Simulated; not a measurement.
Species: Pb+. Configuration: [Hg] 7s1 (not the ground configuration).

Calculated with a radial shooting solver on a logarithmic mesh with Libxc functionals: non-relativistic Kohn-Sham, SOGGA, spin-polarised, spherical densities, point nucleus; open shells are filled with parallel spins first (spin-orbit coupling, left out, can overturn this in heavy ions); relativity is left out, which matters for an element this heavy.

Energy parts (hartree):
| part | energy |
|---|---|
| total | -19522.0634 |
| kinetic | 19517.5535 |
| electron-nucleus | -46430.7112 |
| Hartree | 7748.3683 |
| exchange-correlation | -357.2740 |

Orbitals (lengths in bohr, moments of r in powers of bohr):
| orbital | occ. | eigenvalue (hartree) | <r> |
|---|---|---|---|
| 1s up | 1 | -2902.576 | 0.01846 |
| 1s down | 1 | -2902.576 | 0.01846 |
| 2s up | 1 | -489.3825 | 0.07763 |
| 2s down | 1 | -489.3825 | 0.07763 |
| 2p up | 3 | -471.3209 | 0.06556 |
| 2p down | 3 | -471.3208 | 0.06556 |
| 3s up | 1 | -116.9617 | 0.1953 |
| 3s down | 1 | -116.9616 | 0.1953 |
| 3p up | 3 | -108.3593 | 0.1858 |
| 3p down | 3 | -108.3592 | 0.1858 |
| 3d up | 5 | -92.28720 | 0.1619 |
| 3d down | 5 | -92.28713 | 0.1619 |
| 4s up | 1 | -26.18770 | 0.4269 |
| 4s down | 1 | -26.18756 | 0.4269 |
| 4p up | 3 | -22.41242 | 0.4295 |
| 4p down | 3 | -22.41227 | 0.4295 |
| 4d up | 5 | -15.43881 | 0.4338 |
| 4d down | 5 | -15.43865 | 0.4338 |
| 4f up | 7 | -5.99025 | 0.4442 |
| 4f down | 7 | -5.99008 | 0.4441 |
| 5s up | 1 | -4.61357 | 0.9493 |
| 5s down | 1 | -4.61319 | 0.9492 |
| 5p up | 3 | -3.34814 | 1.019 |
| 5p down | 3 | -3.34766 | 1.019 |
| 5d up | 5 | -1.30626 | 1.271 |
| 5d down | 5 | -1.30516 | 1.271 |
| 6s up | 1 | -0.69840 | 2.442 |
| 6s down | 1 | -0.69530 | 2.440 |
| 6p up | 0 | -0.44616 | 2.963 |
| 6p down | 0 | -0.44239 | 2.934 |
| 7s up | 1 | -0.21475 | 5.896 |
| 6d up | 0 | -0.17929 | 5.221 |

The highest occupied level is 7s up at -5.844 eV. The configuration is held as typed, so some empty levels lie below it. The density falls to 0.001 e/bohr^3 at r = 4.49 bohr. Virial ratio -V/T = 2.00023. Summed over all electrons, <r^2> = 87.25 bohr^2, which gives a Langevin (diamagnetic) susceptibility term of -69.1 x 10^-6 cm^3/mol. Spin moment in Bohr magnetons: 1. The electron density at the nucleus is 3.96e+05 e/bohr^3.

The run behind this needed 0.38 s (wall time) on one thread (processor not recorded).
